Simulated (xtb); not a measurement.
ethynylcyclobutane (C6H8), SMILES C#CC1CCC1. All values are semi-empirical tight-binding results from xtb (GFN2-xTB unless named), good for trends rather than for accurate numbers. The structure is a stationary point at GFN2-xTB.

| Item | Value |
|---|---|
| point group as xtb finds it | Cs |
| orbital gap | 6.64 eV |
| dipole moment | 0.64 D |
| zero-point energy | 74.3 kcal/mol |
| G − E(el) at 298.15 K (modified RRHO) | 55.6 kcal/mol |
| static polarisability (D4 model) | 64.4 bohr³ |
| solvation energy, GFN2-xTB/ALPB(water) | -0.9 kcal/mol |
| solvation energy, GFN2-xTB/ALPB(dmf) | -5.6 kcal/mol |

Computed IR lines (harmonic; lines under 4 % of the strongest left out, lines within 3 cm⁻¹ merged):
ν (cm⁻¹): 629 (w), 661 (w), 670 (w), 2285 (w), 2945 (m), 3006 (m), 3014 (w), 3018 (m), 3023 (vs) (against the strongest line: vs over 80 %, s over 45 %, m over 15 %, w over 4 %, vw less)
